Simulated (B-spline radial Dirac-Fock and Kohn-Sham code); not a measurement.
Elastic scattering of 27.1 keV positrons by the Cf atom

The computed values come from a radial B-spline solver: relativistic (Dirac) partial waves in the static field of the Dirac-Fock atom, without polarisation or absorption potentials.

```
θ (°)  dσ/dΩ (Å²/sr)
    5           3.40
   10          0.412
   15          0.115
   20         0.0455
   25         0.0225
   30         0.0126
   35        0.00759
   40        0.00487
   45        0.00328
   50        0.00230
   55        0.00167
   60        0.00125
   65       0.000964
   70       0.000760
   75       0.000611
   80       0.000500
   85       0.000417
   90       0.000352
   95       0.000302
  100       0.000262
  105       0.000229
  110       0.000204
  115       0.000182
  120       0.000165
  125       0.000151
  130       0.000139
  135       0.000129
  140       0.000121
  145       0.000115
  150       0.000109
  155       0.000105
  160       0.000101
  165       9.89e-05
  170       9.71e-05
  175       9.61e-05
```

The total elastic cross section is 0.627 Å², the first transport cross section 0.00839 Å² and the second, weighted with (3/2) sin²θ, 0.0189 Å². The mean deflection is ⟨1 − cos θ⟩ = 0.0134, and 0.18 % of the collisions scatter beyond 90°.

Phase shifts modulo π (rad) for κ = −1 to −5: 1.504, -0.604, 0.079, 0.562, 0.924.
